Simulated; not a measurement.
Geometry (Å), basis def2-TZVP:
```xyz
2

K      0.00000     0.00000    -0.70777
F      0.00000     0.00000     1.49417
```

Output of a run of the program:

```
WARN dft: RAYON_NUM_THREADS=1 ignored (pool sized by the plan → 1); use --threads N
Functional definition: SVWN5
integrals: 0.01 GiB planned
481 factors; their error is unknown
mean field: 0.11 GiB planned
mean field evaluation 1: about -18975.1803 eV, gradient 5.4e1 eV
mean field evaluation 2: about -18655.1710 eV, gradient 1.8e2 eV
mean field evaluation 4: about -18978.1391 eV, gradient 3.3e1 eV
mean field evaluation 8: about -18979.8461 eV, gradient 8.4e-2 eV
mean field evaluation 16: about -18979.8327 eV, gradient 3.7e-5 eV
mean field -18979.83268370 eV, -697.4959861333 hartree, gradient 3.7e-5 eV, S^2 0.000000; 0 other end points of the search recorded, 0 dependent functions left out
the calculation of the forces begins
reference -18979.83278007 eV, -697.4959896748 hartree; 14, 14 occupied and 50, 50 virtual orbitals, 481 factors
relax step   1: F+E_penalty+E_count = -18979.83268370 eV  Δ(F+E_penalty+E_count) = +0.000e0 eV  max|allowed force component| = 4.309e-1 eV/Å  Δτ_max = 0.0000 Å  (26 SCF iters, accepted)
these checks for a lower state are left out or cut short: starts, cluster_reference, orbital_swaps, neighbouring_geometries, increment
integrals: 0.01 GiB planned
481 factors; their error is unknown
mean field: 0.11 GiB planned
mean field -18979.84411102 eV, -697.4964060797 hartree, gradient 9.6e-6 eV, S^2 0.000000; 0 other end points of the search recorded, 0 dependent functions left out
the calculation of the forces begins
reference -18979.84420267 eV, -697.4964094477 hartree; 14, 14 occupied and 50, 50 virtual orbitals, 481 factors
relax step   2: F+E_penalty+E_count = -18979.84411102 eV  Δ(F+E_penalty+E_count) = -1.143e-2 eV  max|allowed force component| = 1.949e-2 eV/Å  Δτ_max = 0.0246 Å  (27 SCF iters, accepted)
these checks for a lower state are left out or cut short: starts, cluster_reference, orbital_swaps, neighbouring_geometries, increment
integrals: 0.01 GiB planned
481 factors; their error is unknown
mean field: 0.11 GiB planned
mean field -18979.84413139 eV, -697.4964068281 hartree, gradient 5.0e-5 eV, S^2 0.000000; 0 other end points of the search recorded, 0 dependent functions left out
the calculation of the forces begins
reference -18979.84422282 eV, -697.4964101882 hartree; 14, 14 occupied and 50, 50 virtual orbitals, 481 factors
relax step   3: F+E_penalty+E_count = -18979.84413139 eV  Δ(F+E_penalty+E_count) = -2.037e-5 eV  max|allowed force component| = 1.538e-4 eV/Å  Δτ_max = 0.0011 Å  (18 SCF iters, accepted)
integrals: 0.01 GiB planned
481 factors; their error is unknown
mean field: 0.11 GiB planned
mean field evaluation 32: about -18975.1681 eV, gradient 5.4e1 eV
mean field -18979.84413139 eV, -697.4964068281 hartree, gradient 5.0e-5 eV, S^2 0.000000; 1 other end points of the search recorded, 0 dependent functions left out
the calculation of the forces begins
reference -18979.84422282 eV, -697.4964101882 hartree; 14, 14 occupied and 50, 50 virtual orbitals, 481 factors
Total energy: -18979.84422282 eV, -697.4964101882 hartree
Atom 0 at     0.000000     0.000000    -0.682149 Å, force     0.000000    -0.000000    -0.000154 eV/Å
Atom 1 at    -0.000000    -0.000000     1.468555 Å, force    -0.000000     0.000000     0.000154 eV/Å
Dipole moment:     0.000000    -0.000000    -1.674280 e Å
```

### Question
Write an input that produces this run.

### Answer
Several could match; the one computed here: 
Input:
```yaml
crystal:
  periodic: [false, false, false]
  atoms:
    - {symbol: K, position_ang: [-0.00000000, -0.00000000, -0.70776611]}
    - {symbol: F, position_ang: [0.00000000, 0.00000000, 1.49417289]}
basis:
  gaussian:
    orbitals: def2-TZVP
hamiltonian:
  xc: {name: SVWN5}
relax: {f_tol: 0.003, max_steps: 100}
```
